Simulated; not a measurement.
Values are calculated unless marked as measured or tabulated.
All-electron atom: Np LV in [Kr] 4d3.

Level of theory: Dirac Kohn-Sham, BLYP, spin-unpolarised, spherical densities, finite nucleus; open shells fill j = l - 1/2 first; Fermi nuclear charge, rms radius 5.7436 fm (a radial shooting solver on a logarithmic mesh with Libxc functionals).

Energy parts (hartree):
total: -26661.7196
kinetic: 33288.0044
electron-nucleus: -64687.9946
Hartree: 5109.1141
exchange-correlation: -370.8434

Orbitals (lengths in bohr, moments of r in powers of bohr):
| orbital | occ. | eigenvalue (hartree) | <r^2> | <1/r> | <r^4> |
|---|---|---|---|---|---|
| 1s1/2 | 2 | -4470.660 | 0.0002542 | 124.8 | 1.853e-07 |
| 2s1/2 | 2 | -925.1013 | 0.003731 | 31.67 | 0.00002491 |
| 2p1/2 | 2 | -897.2082 | 0.002561 | 31.65 | 0.00001416 |
| 2p3/2 | 4 | -748.6056 | 0.003720 | 23.09 | 0.00002717 |
| 3s1/2 | 2 | -310.4546 | 0.02362 | 11.66 | 0.0008413 |
| 3p1/2 | 2 | -297.9247 | 0.02112 | 11.57 | 0.0007068 |
| 3p3/2 | 4 | -262.6083 | 0.02681 | 9.317 | 0.001112 |
| 3d3/2 | 4 | -243.0482 | 0.01997 | 9.196 | 0.0006892 |
| 3d5/2 | 6 | -235.8563 | 0.02146 | 8.746 | 0.0007832 |
| 4s1/2 | 2 | -144.3123 | 0.09434 | 5.506 | 0.01241 |
| 4p1/2 | 2 | -138.7007 | 0.09183 | 5.428 | 0.01197 |
| 4p3/2 | 4 | -127.0627 | 0.1092 | 4.648 | 0.01678 |
| 4d3/2 | 3 | -118.4666 | 0.1011 | 4.527 | 0.01495 |
| 4d5/2 | 0 | -116.0907 | 0.1058 | 4.370 | 0.01630 |
| 5s1/2 | 0 | -83.00609 | 0.2773 | 3.119 | 0.1032 |
| 5p1/2 | 0 | -80.28985 | 0.2785 | 3.073 | 0.1050 |
| 5p3/2 | 0 | -75.28015 | 0.3196 | 2.721 | 0.1374 |

The highest occupied level is 4d3/2 at -3223.6 eV. For comparison, the ionisation energy in NIST's Atomic Spectra Database is 3255 eV (theoretical). In exact Kohn-Sham theory the highest level is minus the ionisation energy; the functional's error, spin-orbit coupling or QED terms that a run lacks, the filling of open shells and the uncertainty of a tabulated value can all part the two. The electron density at the nucleus is 6.759e+06 e/bohr^3.

Beside tabulated values, note that spin-unpolarised runs miss the spin-polarisation part of the exchange energy of open shells.

Run time: the calculation behind this took 0.11 s of wall time on one thread (processor not recorded).
